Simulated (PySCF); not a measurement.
## Substituent effects on chemical shifts

Parent skeleton `[CH2:1]=[CH:2][SiH3:3]`; one hydrogen on atom 3 is replaced by X. Hydrogens on one atom are averaged.

No solvent model, a single conformation, equivalent nuclei averaged, non-relativistic. GIAO PBE0/pcSseg-1 shieldings; GFN2-xTB structure; PySCF.

Scale: TMS for $^{13}$C (186.93 ppm), $^{29}$Si (349.16 ppm), $^{1}$H (31.72 ppm) (reference shieldings calculated alike).

Parent (X = H): C1 144.1, C2 138.0, Si3 -72.0, H(C1) 6.35, H(C2) 6.41, H(Si3) 4.18 ppm. Effects are Δδ = δ(X) − δ(H), positive for deshielding.

(1) Give Δδ (ppm) for X = CONH2, OH, NH2, CHO, SH, CH2F, COOH, SCH3, isopropenyl.

(2) Which position responds most, and to which substituents?

Results:

(1) 
| X | SMILES | C1 | C2 | Si3 | H(C1) | H(C2) | H(Si3) |
| --- | --- | --- | --- | --- | --- | --- | --- |
| CONH2 | C=C[SiH2]C(N)=O | +1.7 | +3.3 | +12.1 | +0.10 | +0.21 | +0.25 |
| OH | C=C[SiH2]O | -3.7 | +6.8 | +42.9 | -0.05 | -0.08 | +1.02 |
| NH2 | C=C[SiH2]N | -0.3 | +6.3 | +35.8 | +0.04 | +0.18 | +0.90 |
| CHO | C=C[SiH2]C=O | +4.1 | -1.7 | +20.6 | +0.23 | -0.07 | +0.23 |
| SH | C=C[SiH2]S | -0.9 | +5.2 | +39.6 | -0.03 | +0.03 | +0.84 |
| CH2F | C=C[SiH2]CF | +0.2 | +0.7 | +24.8 | +0.06 | +0.33 | +0.21 |
| COOH | C=C[SiH2]C(=O)O | +2.8 | -2.4 | +1.1 | +0.14 | +0.28 | +0.53 |
| SCH3 | C=C[SiH2]SC | +0.3 | +1.7 | +45.9 | -0.03 | -0.17 | +0.71 |
| isopropenyl | C=C[SiH2]C(=C)C | -0.2 | +4.5 | +34.5 | +0.03 | +0.04 | +0.41 |

(2) Si3: from +1.1 ppm with COOH to +45.9 ppm with SCH3.

Timing: 10 timed runs behind this (PBE0/pcSseg-1 NMR shielding; inputs of 9 to 16 atoms) took 3.5 to 33 s of wall time each (median 15 s), on one thread of Intel Xeon 6975P-C or Intel Xeon Platinum 8259CL (where recorded). Some hosts were shared with other jobs.
